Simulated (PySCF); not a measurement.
Job file and geometry (Å, from GFN2-xTB) of an NMR shielding run on `C1[CH2][GeH2][O]CO1`, C₃H₈GeO₂, GIAO PBE0/pcSseg-1 NMR shielding, non-relativistic, gas phase (PySCF); density fitting, a coarse starting grid and PySCF grid level 2 are the driver's defaults:

```
$ OMP_NUM_THREADS=1 python probes_run.py task.json out

{"job": {"kind": "nmr", "xc": "PBE0", "basis": "pcSseg-1"}, "charge": 0, "multiplicity": 1}
C     -0.552414    -1.205693     0.079247
C     -1.409308     0.062226     0.056209
Ge    -0.158737     1.583163     0.313082
O      1.320552     0.982843    -0.456528
C      1.573706    -0.386775    -0.498344
O      0.488684    -1.167872    -0.875921
H     -0.124405    -1.358542     1.083040
H     -1.153735    -2.082596    -0.179422
H     -2.179933     0.002972     0.822574
H     -1.894257     0.145335    -0.916717
H      0.159963     1.841866     1.775835
H     -0.369800     2.863247    -0.435962
H      1.961425    -0.732674     0.477951
H      2.337580    -0.547973    -1.267209
```

Problem. Write the output of this run.

Solution. 
```
coarse grid: 53096 points
cycle   1  E = -2345.5978021816  dE =  1.743e-01  |g| = 1.198e+00  |ddm| = 3.390e+00
cycle   2  E = -2345.3667836173  dE =  2.310e-01  |g| = 1.618e+00  |ddm| = 1.786e+00
cycle   3  E = -2345.7583646372  dE = -3.916e-01  |g| = 2.348e-01  |ddm| = 1.299e+00
cycle   4  E = -2345.7670927643  dE = -8.728e-03  |g| = 8.618e-02  |ddm| = 2.008e-01
cycle   5  E = -2345.7681765742  dE = -1.084e-03  |g| = 2.116e-02  |ddm| = 6.790e-02
cycle   6  E = -2345.7682499505  dE = -7.338e-05  |g| = 6.368e-03  |ddm| = 1.801e-02
cycle   7  E = -2345.7682559093  dE = -5.959e-06  |g| = 1.084e-03  |ddm| = 4.847e-03
final grid: 112056 points
cycle   8  E = -2345.7682572972  dE =  1.178e-07  |g| = 1.372e-03  |ddm| = 2.381e-03
cycle   9  E = -2345.7682569306  dE =  3.666e-07  |g| = 1.893e-03  |ddm| = 2.436e-03
cycle  10  E = -2345.7682577310  dE = -8.004e-07  |g| = 1.249e-04  |ddm| = 1.394e-03
cycle  11  E = -2345.7682577340  dE = -3.051e-09  |g| = 2.424e-05  |ddm| = 1.205e-04
cycle  12  E = -2345.7682577341  dE = -1.010e-10  |g| = 3.332e-06  |ddm| = 1.819e-05
converged SCF energy = -2345.7682577341

GIAO shielding tensors (ppm)
atom      isotropic    diamagn.    paramagn.     s11        s22        s33       span
  0 C      115.900     245.076    -129.176     87.361     97.840    162.498     75.137
  1 C      169.385     252.150     -82.766    153.474    171.033    183.646     30.173
  2 Ge    1374.366    2755.519   -1381.153   1287.658   1343.821   1491.619    203.961
  3 O      289.672     402.700    -113.029    183.375    315.803    369.838    186.463
  4 C       88.208     240.292    -152.084     66.950     86.965    110.710     43.761
  5 O      246.317     397.159    -150.842    172.471    259.553    306.926    134.455
  6 H       27.950      30.703      -2.753     23.771     27.542     32.538      8.768
  7 H       27.087      28.976      -1.890     22.041     26.544     32.676     10.634
  8 H       30.987      30.279       0.708     26.887     27.608     38.466     11.579
  9 H       29.768      30.455      -0.687     25.990     27.620     35.695      9.705
 10 H       26.391      28.619      -2.229     20.286     21.453     37.433     17.147
 11 H       26.673      28.470      -1.797     20.036     21.566     38.417     18.381
 12 H       26.576      29.456      -2.880     21.578     26.250     31.900     10.322
 13 H       26.244      27.688      -1.444     21.044     25.787     31.901     10.857
```

Relativistic effects, spin–orbit coupling among them, are left out; they matter for Ge and for the light atoms bonded to it.

Size and cost of the density-fitted run: 166 basis functions, 51 s wall time on 1 thread of an Arm Neoverse N1, shared host; peak memory 0.83 GiB.
